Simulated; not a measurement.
A set of 12 reactions (ligand exchange), with CCSD(T)/CBS values in kJ/mol:

```
                                                                                  reaction     ΔE
                  `[CH3][Mg][O][SiH3]` + `NC(O)(F)F` → `OC(F)(F)N[SiH3]` + `[CH3][Mg][OH]`   78.0
                                `[NH2][Al]([F])[SiH3]` + HCl → `[F][Al]([SiH3])[Cl]` + NH₃  -69.8
                      `[NH2][Sc]([OH])[Cl]` + `O[SiH3]` → `[NH2][Sc]([OH])[O][SiH3]` + HCl   21.6
                                `C[C](F)(Cl)[SnH3]` + `C#CN` → `C#C[NH][SnH3]` + `CC(F)Cl`  -43.1
                                      `NC#C[SiH2][SiH3]` + HCl → `[SiH3]Cl` + `NC#C[SiH3]`  -90.0
                                `O[SiH](O)O[SiH](F)F` + HBr → `O[SiH](O)Br` + `O[SiH](F)F`   30.2
                           `N[B]([GeH3])CF` + `C=C[SiH2]S` → `C=C[SiH2][S][GeH3]` + `NBCF`  -67.7
                     `[Cl][Hf]([Cl])([Cl])[Cl]` + CH₃OH → `C[O][Hf]([Cl])([Cl])[Cl]` + HCl    1.1
                                        `F[SiH](F)Cl` + `C[SeH]` → `C[Se][SiH](F)Cl` + H–F   84.4
                                                      `F[SiH2]P` + HCl → `P[SiH2]Cl` + H–F   30.8
                                            `[NH2][GeH2][Cl]` + HI → `[Cl][GeH2][I]` + NH₃  -66.7
`[SiH3][GeH2][SiH2][GeH2][GeH3]` + `O[AsH2]` → `O[AsH][SiH3]` + `[GeH3][SiH2][GeH2][GeH3]`    3.8
```

Gas-phase electronic energies from the program, PBE0-D4/def2-TZVP geometries. CBS: MP2 limit from def2 TZ/QZ plus the TZ coupled-cluster correction, frozen cores. This one scheme is used for every species. DFT in def2-TZVPP. B3LYP here is the variant with VWN-RPA as its local correlation; programs differ in this. def2 core potentials past Kr. For As, Br, Ge, Hf, I, Mg, Sc, Se, Sn outer-core shells are correlated without core-valence functions, which leaves a few kJ/mol of doubt a bond. Scalar relativity is left out up to krypton. Each species was taken in one conformer, which may not be the lowest.

(1) Give the mean, mean absolute and largest difference (level minus CCSD(T)/CBS, kJ/mol) for: PBE-D4, r2SCAN-D4, PBE0-D4, B3LYP-D4, ωB97M-V, B2PLYP, PBE, r2SCAN, PBE0, HF/def2-TZVPP, MP2/def2-TZVPP, CCSD(T)/def2-TZVPP, HF/def2-QZVPP, MP2/CBS(def2). (Best estimate.)

The largest T1 diagnostic in the set is 0.015, for `[NH2][Sc]([OH])[O][SiH3]` (customary mark 0.02).

CCSD(T)/CBS is a level of theory with its own doubt, and the functionals carry their triple-zeta basis error, so these figures describe this set and don't rank the functionals.

Results:

(1) The program gave:
```tsv
level	mean	mean absolute	largest
PBE-D4	-0.4	6.3	17.0
r2SCAN-D4	1.3	2.8	9.0
PBE0-D4	-0.5	4.7	11.2
B3LYP-D4	0.7	2.8	4.7
ωB97M-V	0.4	3.2	7.1
B2PLYP	1.0	4.3	14.0
PBE	0.4	5.6	-15.2
r2SCAN	1.4	3.4	9.9
PBE0	0.2	4.7	11.5
HF/def2-TZVPP	2.2	13.4	34.6
MP2/def2-TZVPP	-1.6	2.5	-6.6
CCSD(T)/def2-TZVPP	2.2	3.6	8.6
HF/def2-QZVPP	2.5	14.2	37.4
MP2/CBS(def2)	-3.8	4.4	-9.0
```

Wall-clock times of runs on species here (2 to 17 atoms): PBE-D4/def2-TZVPP single point (42 runs), 0.2 to 10 s each on 2 to 4 threads, plus one NVIDIA H100 GPU for 5 of the runs; r2SCAN-D4/def2-TZVPP single point (42 runs), 0.5 to 19 s each on 2 to 4 threads, plus one NVIDIA H100 GPU for 5 of the runs; MP2/def2-QZVPP single point (32 runs), 3.4 to 44 s each on 2 to 4 threads, plus one NVIDIA H100 GPU for 6 of the runs; PBE0-D4/def2-TZVP vibrational analysis (37 runs), 1.2 s to 5.2 min each on 2 to 4 threads, plus one NVIDIA H100 GPU for 4 of the runs. They ran on various AMD EPYC, Arm Neoverse and Intel Xeon processors (where recorded). Some hosts and some GPUs were shared, so the times are rough. The program was a development build.
